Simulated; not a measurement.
Reactions of CH₄GaNO (`N=[CH][GaH][OH]`).

Program: an electronic-structure code. Geometries: PBE0-D4/def2-TZVP. ΔE: electronic, gas phase. CCSD(T)/CBS is the MP2 limit (def2-TZVPP, def2-QZVPP) plus CCSD(T) − MP2 in def2-TZVPP, frozen cores. This one scheme is used for every species, atoms too. DFT in def2-TZVPP. Open shells (•) are unrestricted, without spin–orbit coupling. Spin–orbit coupling would lower the free atoms: a little for C, O; clearly for Ga. Elements past krypton have def2 core potentials. Bonds to Br, Ga, In are less sure, by a few kJ/mol each and by 10 to 20 or more in all where they break to atoms, as the def2 sets lack core-valence functions. Scalar relativity is left out up to krypton. Each species was taken in one conformer, which may not be the lowest.

```tsv
reaction	HF/CBS(def2) (kJ/mol)	ωB97M-V (kJ/mol)	CCSD/CBS(def2) (kJ/mol)	ωB97X-V (kJ/mol)
`N=[CH][GaH][OH]` + `[NH2][InH2]` → `[OH][GaH][NH][InH2]` + `C=N`	-83	-71	-81	-73
`N=[CH][GaH][OH]` + HCl → `[OH][GaH][Cl]` + `C=N`	-174	-148	-149	-150
`N=[CH][GaH][OH]` + NH₃ → `N=[CH][GaH][NH2]` + H₂O	17	13	7	14
`N=[CH][GaH][OH]` → `O/C=[N]/[GaH2]`	1	8	19	5
`N=[CH][GaH][OH]` + HBr → `N=CBr` + `[OH][GaH2]`	16	15	23	14
`N=[CH][GaH][OH]` + H–F → `[OH][GaH][F]` + `C=N`	-140	-112	-108	-117
`N=[CH][GaH][OH]` + CH₃OH → `C[O][GaH][OH]` + `C=N`	-93	-79	-82	-83
`N=[CH][GaH][OH]` + H₂ → `[OH][GaH2]` + `C=N`	-67	-41	-41	-42
`N=[CH][GaH][OH]` → C• + Ga• + 4 H• + N• + O•	1810	2738	2690	2746
`N=[CH][GaH][OH]` + BH₃ → `[BH2][GaH][OH]` + `C=N`	-6	-6	-9	-7
```

(1) Give the CCSD(T)/CBS values in the same order. (Estimate.)

Largest T1 diagnostic: 0.016, for `[NH2][InH2]`.

Results:

(1) The calculation gave: -81, -145, 8, 19, 23, -105, -81, -36, 2748, -7 kJ/mol.

Wall-clock times of runs on species here (2 to 9 atoms): PBE0-D4/def2-TZVPP single point (20 runs), 0.05 to 3.9 s each on 2 to 4 threads; PBE0-D4/def2-TZVP vibrational analysis (20 runs), 0.15 s to 3 min each on 2 to 4 threads, plus one NVIDIA H100 GPU for 2 of the runs. They ran on various AMD EPYC and Arm Neoverse processors (where recorded). Some hosts and some GPUs were shared with other jobs. The program was a development build.
